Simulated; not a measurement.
A relaxation, step by step

CH₈AlAsO, singlet, PBE0-D4/def2-TZVP. Settings:

```yaml
hamiltonian: {xc: pbe0, dispersion: d4}
relax: {f_tol: 0.005, max_steps: 200}
```

Start, a step off a saddle point along its unstable mode:

Al1  (-0.333, 0.108, 0.331)
H2  (-1.797, -0.344, -0.717)
C3  (0.768, 1.342, -0.671)
O4  (-0.946, 0.276, 1.909)
H5  (-1.406, -0.919, -0.619)
As6  (0.152, -2.362, -0.070)
H7  (0.467, 2.391, -0.642)
H8  (0.870, 1.036, -1.715)
H9  (1.769, 1.278, -0.222)
H10  (-1.624, 0.824, 2.272)
H11  (0.834, -1.763, 1.157)
H12  (1.244, -1.868, -1.014)
(Å)

```tsv
step	energy less the last (meV)	largest force component (eV/Å)
1	1125.8	3.372
5	66.3	0.806
9 (rejected trial)	16.9	0.288
13 (rejected trial)	6.5	0.205
17	2.0	0.067
21	0.8	0.028
25	0.6	0.027
29	0.5	0.008
33	0.4	0.019
37	0.3	0.006
41	0.3	0.015
45 (rejected trial)	0.2	0.045
49	0.2	0.003
53	0.1	0.016
57	0.0	0.016
61	0.0	0.005
64	0.0	0.005
```

Step 25, positions (Å) and forces (eV/Å):

```csv
atom,x,y,z,Fx,Fy,Fz
Al1,0.013,-0.101,0.453,0.000,0.000,-0.003
H2,-2.043,0.159,-1.224,-0.009,-0.027,0.015
C3,0.639,1.371,-0.664,0.001,0.000,0.001
O4,-0.879,0.156,1.879,-0.003,-0.001,0.005
H5,-2.264,-0.464,-0.867,0.008,0.027,-0.014
As6,0.477,-2.447,0.018,0.006,0.001,0.002
H7,-0.013,2.247,-0.610,0.000,-0.001,0.000
H8,0.722,1.072,-1.713,0.000,0.000,0.000
H9,1.638,1.689,-0.346,0.000,0.000,-0.001
H10,-1.159,1.018,2.182,0.001,0.001,-0.002
H11,1.017,-2.605,1.433,-0.002,0.000,-0.003
H12,1.851,-2.094,-0.541,-0.003,-0.001,0.000
```

Last step (64):

```xyz
12
angstrom
Al 0.0248 -0.1104 0.4254
H -2.0575 -0.0340 -1.2950
C 0.6614 1.3729 -0.6696
O -0.9138 0.1291 1.8261
H -2.3812 -0.2232 -0.6456
As 0.5306 -2.4439 -0.0231
H 0.0061 2.2465 -0.6121
H 0.7514 1.0843 -1.7210
H 1.6578 1.6887 -0.3424
H -1.1977 0.9898 2.1297
H 0.9854 -2.6301 1.4177
H 1.9327 -2.0697 -0.4901
```

Time: 2.3 min of wall clock on 8 CPU threads of an Arm Neoverse V1; the host was shared. Peak host memory: 0.6 GiB.
